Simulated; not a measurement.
Results of a calculation; reference values are marked as such.
Task: Coherent X-ray form factor from a spherical all-electron density. Level of theory: Dirac Kohn-Sham, PBE, spin-unpolarised, spherical densities, finite nucleus; Fermi nuclear charge, rms radius of each element as measured or else 0.836 A^(1/3) + 0.57 fm (a radial shooting solver on a logarithmic mesh with Libxc functionals).

| sin(theta)/lambda (1/angstrom) | f0 (electrons) |
|---|---|
| 0.05 | 99.221 |
| 0.1 | 96.984 |
| 0.15 | 93.562 |
| 0.2 | 89.329 |
| 0.25 | 84.667 |
| 0.3 | 79.907 |
| 0.4 | 70.951 |
| 0.5 | 63.348 |
| 0.6 | 57.121 |
| 0.8 | 47.743 |
| 1 | 41.008 |
| 1.25 | 34.718 |
| 1.5 | 29.717 |
| 2 | 21.917 |

The species is in the configuration that NIST lists as its ground one. Which atom or ion scatters so?

Result: The rutherfordium ion Rf4+, [Rn] 5f14. Extrapolating in s^2 from the first two rows gives f0(0) = 100.0, near the electron count 100; among species with that count, the fall with angle is slower the higher Z, and the table is that of Z = 104; from so few rows the species is fixed only to a neighbour or two.

The calculation behind this took 0.16 s on one thread (processor not recorded).
